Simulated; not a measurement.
Program: an electronic-structure code.

Input:

```yaml
crystal:
  periodic: [false, false, false]
  atoms:
    - { symbol: B, position_ang: [-0.045461, -0.391165, 0.116918] }
    - { symbol: O, position_ang: [-0.373699, -0.95065, 1.284938] }
    - { symbol: H, position_ang: [-1.287665, -1.163843, 1.377439] }
    - { symbol: F, position_ang: [1.218586, -0.066769, -0.069532] }
    - { symbol: H, position_ang: [-0.827911, -0.199355, -0.768054] }
    - { symbol: S, position_ang: [-0.03607, 2.938566, 1.50621] }
    - { symbol: H, position_ang: [1.119469, 2.640777, 0.909191] }
    - { symbol: H, position_ang: [0.237649, 2.220738, 2.598591] }
basis:
  gaussian: { orbitals: def2-SVP }
hamiltonian:
  xc: hf
neb:
  order_check: false
  images: 1
  f_tol: 0.05
  max_iterations: 8
  climbing: false
  final_atoms:
    - { symbol: H, position_ang: [-0.64813238, 0.30663132, 2.68075539] }
    - { symbol: H, position_ang: [1.37974422, 2.57478486, 0.77041346] }
    - { symbol: S, position_ang: [0.10816626, 2.47085728, 0.37377643] }
    - { symbol: H, position_ang: [-0.79500258, 0.25934319, -0.68719501] }
    - { symbol: F, position_ang: [1.33081961, 0.11252066, -0.25239029] }
    - { symbol: H, position_ang: [-1.1291953, -1.03308807, 2.17301419] }
    - { symbol: O, position_ang: [-0.42328722, -0.40751886, 2.10179512] }
    - { symbol: B, position_ang: [0.1817854, 0.74476862, -0.20446829] }
  initial_path: idpp
```

Launched with:

```bash
$ dft run input.yaml --threads 2 --pin off --max-ram 3072MiB --backend cpu --events-out ev --progress --plain --runs-dir out
```

Q: Does this input run?

A: The input was rejected before any iteration.

```
Error: 8 input errors — fix all and re-run
  1. invalid value for `neb.final_atoms`: atom 0 is H but atom 0 of crystal.atoms is B — the final endpoint must list the same atoms in the same order
  2. invalid value for `neb.final_atoms`: atom 1 is H but atom 1 of crystal.atoms is O — the final endpoint must list the same atoms in the same order
  3. invalid value for `neb.final_atoms`: atom 2 is S but atom 2 of crystal.atoms is H — the final endpoint must list the same atoms in the same order
  4. invalid value for `neb.final_atoms`: atom 3 is H but atom 3 of crystal.atoms is F — the final endpoint must list the same atoms in the same order
  5. invalid value for `neb.final_atoms`: atom 4 is F but atom 4 of crystal.atoms is H — the final endpoint must list the same atoms in the same order
  6. invalid value for `neb.final_atoms`: atom 5 is H but atom 5 of crystal.atoms is S — the final endpoint must list the same atoms in the same order
  7. invalid value for `neb.final_atoms`: atom 6 is O but atom 6 of crystal.atoms is H — the final endpoint must list the same atoms in the same order
  8. invalid value for `neb.final_atoms`: atom 7 is B but atom 7 of crystal.atoms is H — the final endpoint must list the same atoms in the same order
```

Time and hardware: the run behind this (8 atoms in its input) lasted 0.02 s of wall time on 2 threads of Arm Neoverse V2. The host was shared with other jobs. The program was a development build.
